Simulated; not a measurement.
Species: Es+. Configuration: [Rn] 5f10 7s2 (not the ground configuration).

Calculated with a radial shooting solver on a logarithmic mesh with Libxc functionals: Dirac Kohn-Sham, LDA (Slater exchange, Perdew-Wang correlation), spin-unpolarised, spherical densities, finite nucleus; open shells fill j = l - 1/2 first; Fermi nuclear charge, rms radius 5.85 fm (estimated from 0.836 A^(1/3) + 0.57 fm).

Energy parts (eV):
part                       energy
total                  -923904.05
kinetic                1180300.37
electron-nucleus      -2429699.65
Hartree                 339995.07
exchange-correlation    -14499.83

Orbitals (lengths in bohr, moments of r in powers of bohr; r(90%) holds 90 % of the orbital's charge):
orbital  occ.  eigenvalue (eV)      <r>   <1/r>  r(90%)  small-component weight
1s1/2       2        -138500.6  0.01221   140.4  0.0228                1.51e-01
2s1/2       2        -26628.22  0.05035   36.15  0.0802                3.62e-02
2p1/2       2        -25789.35  0.04026   36.22  0.0689                3.65e-02
2p3/2       4        -20246.24  0.05149   24.82  0.0838                2.98e-02
3s1/2       2        -6884.472   0.1316   13.03   0.195                1.26e-02
3p1/2       2        -6491.057   0.1229   12.97   0.187                1.26e-02
3p3/2       4        -5189.651   0.1430   9.936   0.214                1.06e-02
3d3/2       4        -4565.119   0.1227   9.843   0.191                1.05e-02
3d5/2       6        -4312.889   0.1285   9.282   0.198                1.00e-02
4s1/2       2        -1834.202   0.2841   5.596   0.407                4.70e-03
4p1/2       2        -1651.010   0.2809   5.494   0.408                4.60e-03
4p3/2       4        -1299.086   0.3196   4.452   0.461                3.84e-03
4d3/2       4        -1007.967   0.3134   4.281   0.464                3.62e-03
4d5/2       6        -945.1142   0.3245   4.083   0.479                3.45e-03
4f5/2       6        -561.1353   0.3076   3.843   0.473                3.11e-03
4f7/2       8        -543.7857   0.3129   3.769   0.480                3.04e-03
5s1/2       2        -429.5672   0.5782   2.542   0.815                1.63e-03
5p1/2       2        -354.0116   0.5957   2.432   0.847                1.53e-03
5p3/2       4        -263.0559   0.6770   2.032   0.962                1.24e-03
5d3/2       4        -152.0379   0.7414   1.814    1.08                1.02e-03
5d5/2       6        -138.5270   0.7693   1.734    1.12                9.58e-04
5f5/2       6         -17.8523    1.092   1.223    1.74                5.13e-04
5f7/2       4         -15.9631    1.128   1.186    1.81                4.86e-04
6s1/2       2         -69.7377    1.268   1.064    1.80                3.98e-04
6p1/2       2         -46.9946    1.407  0.9474    2.03                3.22e-04
6p3/2       4         -32.4197    1.670  0.7740    2.42                2.27e-04
7s1/2       2         -11.1659    3.323  0.3781    4.79                5.53e-05

The highest occupied level is 7s1/2 at -11.166 eV. The electron density at the nucleus is 1.115e+07 e/bohr^3.

Timing: the calculation behind this took 0.27 s on one thread (processor not recorded).
